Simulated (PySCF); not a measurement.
A survey of ¹⁵N NMR shifts

All values are calculated (PySCF 2.14.0 with density-fitted response routines): geometry from GFN2-xTB, σ from GIAO-PBE0/pcSseg-1. Gas phase, non-relativistic Hamiltonian, fast rotation and ring inversion assumed for equivalent nuclei, one computed conformer.

Shieldings were converted by a linear fit to measured shifts: ¹⁵N: δ = -148.07 − 0.921σ (rms 6.3 ppm, 71 shifts vs CH3NO2, solution or neat liquid). Occasional misses reach two or three times the rms, and more in compound classes unlike the fitted ones.

(1) Give the ¹⁵N shifts of `N[SiH2]Oc1cnco1`, `[SiH3]OCc1ncon1`, `C#C[C@@H](C)N[SiH2]C(F)(F)F`.

(2) Order these by ¹⁵N shift, lowest first.
A. [SiH3]N([SiH3])c1ccccc1
B. Clc1cnc(Cl)o1
C. CC#CC#CCN([SiH3])[SiH3]
D. [SiH3][SiH2]Nc1ccccc1

Answers

(1) 
```tsv
compound	environment	δ (ppm)
[NH2:1][SiH2:2][O:3][c:4]1[cH:5][n:6][cH:7][o:8]1	N6: pyridine-type nitrogen of an azole	-111.0
[NH2:1][SiH2:2][O:3][c:4]1[cH:5][n:6][cH:7][o:8]1	N1: nitrogen bonded to Si, 2 H	-386.0
[SiH3:1][O:2][CH2:3][c:4]1[n:5][cH:6][o:7][n:8]1	N8: pyridine-type nitrogen of an azole	-29.4
[SiH3:1][O:2][CH2:3][c:4]1[n:5][cH:6][o:7][n:8]1	N5: pyridine-type nitrogen of an azole	-133.4
C#C[C@@H](C)N[SiH2]C(F)(F)F	nitrogen bonded to C, Si, H	-360.4
```

(2) C (-380.3 ppm, nitrogen bonded to C, 2 Si), A (-357.4 ppm, aniline-type nitrogen), D (-337.2 ppm, aniline-type nitrogen), B (-115.0 ppm, pyridine-type nitrogen of an azole).

Time and hardware: 7 timed runs behind this (PBE0/pcSseg-1 NMR shielding; inputs of 8 to 20 atoms) took 14 to 93 s of wall time each (median 48 s), on one thread of various Arm Neoverse and Intel Xeon processors (where recorded). Some hosts were shared with other jobs.
